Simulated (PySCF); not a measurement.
CF, charge +1, singlet, at a GFN2-xTB geometry (a state made from the parent by changing its charge); CASSCF(6,5)/6-31G in PySCF.

PySCF was given this input:
```python
from pyscf import gto, scf, mcscf, mp
import numpy

mol = gto.M(
    atom='''
C    -0.00000000   -0.00000000   -0.68022344
F     0.00000000    0.00000000    0.45348229
''',
    basis='6-31g',
    charge=1,
    verbose=4,
)

mf = scf.RHF(mol)
mf.kernel()
mc = mcscf.CASSCF(mf, 5, 6)
mc.fix_spin_(ss=0.0)
noons, natorbs = mcscf.addons.make_natural_orbitals(mp.MP2(mf).run())
mc.kernel(natorbs)
occ = numpy.linalg.eigvalsh(mc.fcisolver.make_rdm1(mc.ci, mc.ncas, mc.nelecas))[::-1]
ss = mc.fcisolver.spin_square(mc.ci, mc.ncas, mc.nelecas)[0]
print('natural occupations', occ.round(4), ' <S^2>', round(ss, 4))
```

It wrote (shortened):

```
PySCF version 2.14.0

[INPUT] verbose = 4
[INPUT] num. atoms = 2
[INPUT] num. electrons = 14
[INPUT] charge = 1
[INPUT] spin (= nelec alpha-beta = 2S) = 0
[INPUT] symmetry False subgroup None
[INPUT] Mole.unit = angstrom
[INPUT] Symbol           X                Y                Z      unit          X                Y                Z       unit  Magmom
[...]
nuclear repulsion = 25.2054555547496
number of shells = 10
number of NR pGTOs = 44
number of NR cGTOs = 18
basis = 6-31g
ecp = {}

******** <class 'pyscf.scf.hf.RHF'> ********
method = RHF
initial guess = minao
damping factor = 0
level_shift factor = 0
DIIS = <class 'pyscf.scf.diis.CDIIS'>
diis_start_cycle = 1
diis_space = 8
diis_damp = 0
SCF conv_tol = 1e-09
SCF conv_tol_grad = None
SCF max_cycles = 50
direct_scf = True
direct_scf_tol = 1e-13
Set gradient conv threshold to 3.16228e-05
Initial guess from minao.
init E= -137.499530990425
[...]
cycle= 1 E= -136.690606568446  delta_E= 0.809  |g|= 0.483  |ddm|=  1.5
[...]
cycle= 2 E= -136.751752322084  delta_E= -0.0611  |g|= 0.176  |ddm|= 0.682
[...]
cycle= 3 E= -136.756510585562  delta_E= -0.00476  |g|= 0.0879  |ddm|= 0.141
[...]
cycle= 4 E= -136.757649046019  delta_E= -0.00114  |g|= 0.00881  |ddm|= 0.042
[...]
cycle= 5 E= -136.757681278102  delta_E= -3.22e-05  |g|= 0.00215  |ddm|= 0.012
[...]
cycle= 6 E= -136.757683868765  delta_E= -2.59e-06  |g|= 0.000331  |ddm|= 0.00414
[...]
cycle= 7 E= -136.757683914254  delta_E= -4.55e-08  |g|= 2.99e-05  |ddm|= 0.000577
[...]
cycle= 8 E= -136.757683914571  delta_E= -3.17e-10  |g|= 2.05e-06  |ddm|= 3.98e-05
[...]
Extra cycle  E= -136.757683914572  delta_E= -9.09e-13  |g|= 9.75e-07  |ddm|= 2.48e-06
converged SCF energy = -136.757683914572

******** <class 'pyscf.mp.mp2.RMP2'> ********
nocc = 7, nmo = 18
E(RMP2) = -136.95307364022  E_corr = -0.195389725647912
E(SCS-RMP2) = -136.947620023831  E_corr = -0.189936109258994
E_corr(same-spin) = -0.0513825709828859
E_corr(oppo-spin) = -0.144007154665026

******** <class 'pyscf.mcscf.mc1step.CASSCF'> ********
CAS (3e+3e, 5o), ncore = 4, nvir = 9
max_cycle_macro = 50
max_cycle_micro = 4
conv_tol = 1e-07
conv_tol_grad = None
orbital rotation max_stepsize = 0.02
orbital rotation threshold for CI restart = 0.01
augmented hessian ah_max_cycle = 30
augmented hessian ah_conv_tol = 1e-12
augmented hessian ah_linear dependence = 1e-14
augmented hessian ah_level shift = 1e-08
augmented hessian ah_start_tol = 2.5
augmented hessian ah_start_cycle = 3
[...]
CASCI E = -136.815759175659  S^2 = 0.0000000
[...]
macro iter  40 ( 21 JK    4 micro), CASSCF E = -136.820087215601  dE = -4.05166446e-07  S^2 = 0.0000000
               |grad[o]|=0.00426  |grad[c]|=0.00755  |ddm|=0.00116  |maxRot[o]|=0.000313
macro iter  41 ( 21 JK    4 micro), CASSCF E = -136.820087614169  dE = -3.98568204e-07  S^2 = 0.0000000
               |grad[o]|=0.00426  |grad[c]|=0.00755  |ddm|=0.00116  |maxRot[o]|=0.000305
macro iter  42 ( 21 JK    4 micro), CASSCF E = -136.820088005837  dE = -3.91667953e-07  S^2 = 0.0000000
               |grad[o]|=0.00427  |grad[c]|=0.00755  |ddm|=0.00116  |maxRot[o]|=0.000298
macro iter  43 ( 21 JK    4 micro), CASSCF E = -136.820088390356  dE = -3.84519211e-07  S^2 = 0.0000000
               |grad[o]|=0.00427  |grad[c]|=0.00755  |ddm|=0.00116  |maxRot[o]|=0.00029
macro iter  44 ( 21 JK    4 micro), CASSCF E = -136.820088767534  dE = -3.77177884e-07  S^2 = 0.0000000
               |grad[o]|=0.00428  |grad[c]|=0.00755  |ddm|=0.00116  |maxRot[o]|=0.000283
macro iter  45 ( 21 JK    4 micro), CASSCF E = -136.820089137239  dE = -3.69704964e-07  S^2 = 0.0000000
               |grad[o]|=0.00428  |grad[c]|=0.00755  |ddm|=0.00116  |maxRot[o]|=0.000276
macro iter  46 ( 21 JK    4 micro), CASSCF E = -136.820089499396  dE = -3.62157010e-07  S^2 = 0.0000000
               |grad[o]|=0.00428  |grad[c]|=0.00755  |ddm|=0.00116  |maxRot[o]|=0.000269
macro iter  47 ( 21 JK    4 micro), CASSCF E = -136.820089853863  dE = -3.54467346e-07  S^2 = 0.0000000
               |grad[o]|=0.00429  |grad[c]|=0.00755  |ddm|=0.00116  |maxRot[o]|=0.000262
macro iter  48 ( 21 JK    4 micro), CASSCF E = -136.820090200431  dE = -3.46567617e-07  S^2 = 0.0000000
               |grad[o]|=0.00429  |grad[c]|=0.00755  |ddm|=0.00116  |maxRot[o]|=0.000256
macro iter  49 ( 21 JK    4 micro), CASSCF E = -136.820090539011  dE = -3.38579895e-07  S^2 = 0.0000000
               |grad[o]|=0.00429  |grad[c]|=0.00755  |ddm|=0.00116  |maxRot[o]|=0.000249
macro iter  50 ( 21 JK    4 micro), CASSCF E = -136.820090869591  dE = -3.30580491e-07  S^2 = 0.0000000
               |grad[o]|=0.0043  |grad[c]|=0.00755  |ddm|=0.00116  |maxRot[o]|=0.000243
1-step CASSCF not converged,  50 macro (1050 JK 200 micro) steps
CASSCF canonicalization
Density matrix diagonal elements [1.99733541 1.97002534 1.97002534 0.03130696 0.03130696]
CASSCF energy = -136.820090869591
CASCI E = -136.820090869591  E(CI) = -16.1371660772777  S^2 = 0.0000000
natural occupations [1.9973 1.9714 1.9714 0.0299 0.0299]  <S^2> 0.0
```

Convergence was not reached.
